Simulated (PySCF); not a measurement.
**Dipole moment and polarisability of `[H]/N=C/CC#CC#CC`**

Compound: C₇H₇N.
Atom-mapped SMILES: `[H]/[N:8]=[CH:7]/[CH2:6][C:5]#[C:4][C:3]#[C:2][CH3:1]` (hydrogens: H9, H10, H11 on C1; H12, H13 on C6; H14 on C7; H15 on N8)

Geometry (GFN2-xTB, Å), atoms numbered from 1 in this order:
```
atom  x, y, z in Å
C1     3.2055    2.9773    0.3197
C2     2.2016    1.9662    0.0988
C3     1.3642    1.1164   -0.0802
C4     0.4167    0.1633   -0.2808
C5    -0.4029   -0.7011   -0.4737
C6    -1.4254   -1.7043   -0.6747
C7    -2.6812   -1.3256    0.0526
N8    -3.2350   -2.1516    0.8132
H9     3.3830    3.5387   -0.5982
H10    2.8756    3.6675    1.0970
H11    4.1401    2.5123    0.6351
H12   -1.0834   -2.6791   -0.3182
H13   -1.6489   -1.7775   -1.7458
H14   -3.0307   -0.3013   -0.1419
H15   -4.0837   -1.8327    1.2751
```

Level: CAM-B3LYP/def2-SVPD (PySCF), static field, nuclei fixed, core orbitals frozen in the response. The polarisability tensor in these axes (au):

```
x   121.66  52.58   0.79
y    52.58 112.64   3.94
z     0.79   3.94  65.70
```

Q: What are the eigenvalues, a third of the trace, and Δα (Δα² = ½Σ(αi − αj)² over the three pairs)?

A: Principal values 62.55, 67.43 and 170.02 au; mean 100.00 au = 14.82 Å³ = 16.49 × 10⁻⁴⁰ C²·m²/J; Δα = 105.11 au (105 % of the mean).

Q: What is the dipole moment, and where does it point?

A: (0.11, 2.07, -0.58) D, 2.15 D in size, pointing from the negative to the positive side. Measured along this direction, the outermost atoms are H12 and N8 at the negative end and H9 at the positive end.

Q: Rayleigh depolarisation ratio (linearly polarised light, static tensor)?

A: ρ = 3Δα²/(45ᾱ² + 4Δα²) = 33146.7/(450003 + 44195.6) = 0.0671.

Q: Molar refractivity from α?

A: Lorentz–Lorenz: R = (4π/3)N_A α = 2.5225 cm³/(mol·Å³) × 14.82 Å³ = 37.4 cm³/mol, in the limit of long wavelengths.

Q: Find the Langevin capture rate constant for O2+ (31.990 u) meeting this molecule (105.058 u), k = 2.342 × 10⁻⁹ cm³/s × √(α in Å³ / reduced mass in u).

A: The reduced mass is 24.52 u, so k = 1.82 × 10⁻⁹ cm³/s. The formula leaves out the permanent dipole, which adds to the capture rate.

Q: Orientational against electronic polarisability at 273 K (dilute gas, rigid molecules)?

A: In Gaussian units μ²/3kT = 41.01 Å³ against 14.82 Å³, a ratio of 2.77; the Debye molar polarisation (4π/3)N_A(α + μ²/3kT) is 140.8 cm³/mol, leaving out the vibrational part.

Q: What are the principal values of the traceless quadrupole moment, Θ = ½Σq(3rr − r²1), about the centre of nuclear charge?

A: -11.34, -1.47, 12.81 D·Å. The values depend on the origin, since the dipole doesn't vanish. The electronic extent ⟨r²⟩ about the same centre is 1913 bohr², a root-mean-square distance of 3.09 Å for the 56 electrons.

Isolated species at its GFN2-xTB geometry (one conformer only).

The TDDFT CAM-B3LYP/def2-SVPD run behind this (15 atoms in its input) took 2.1 min (wall time) on one thread of Intel Xeon at 2.5 GHz, with a peak memory of 0.99 GiB. The host was shared with other jobs, which can slow a run.
